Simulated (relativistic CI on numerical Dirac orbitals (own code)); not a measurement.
Computed by Dirac-Coulomb-Breit CI, KLI orbitals optimised for each configuration, QED by a radiative potential, unscaled Slater integrals (own radial code, finite nucleus).

The strongest absorption lines from the ground level of an ion, among the configurations computed and to levels below about 881 eV (vacuum wavelength in Å, gf): 16.220 (0.038), 16.559 (0.65), 16.637 (0.43), 16.672 (0.036), 16.704 (0.15), 16.857 (0.1), 46.936 (2), 130.02 (0.36).

Question: Which ion is it?
A. Rf XLVI
B. Cm XXXVI
C. Fm XL
D. Rf XLIV

Answer: D. Rf XLIV has 61 electrons and the ground level 4d¹⁰4f¹⁴5s ²S1/2; the strongest line goes to 4d¹⁰4f¹⁴5p ²P°3/2. The pattern of lines fixes the number of electrons, and along that sequence the line energies rise steadily with the charge (about as its square where n changes within one kind of shell, about linearly where n is kept but much faster in heavy ions where fine structure, which grows about as Z⁴, sets the gap, and irregularly where shells cross), which fixes Z. Configurations outside the model, such as inner-shell arrays, can give stronger lines. At this charge energies of transitions that change n are usually good to better than 1 %, and those within a shell (Δn = 0) to a few per cent.

LS names give the leading component of a level, which can be under half, so a name can repeat, a term be missing and a line seem to break the LS rules.

Timing: the calculation behind this took 2 s on one thread (processor not recorded).
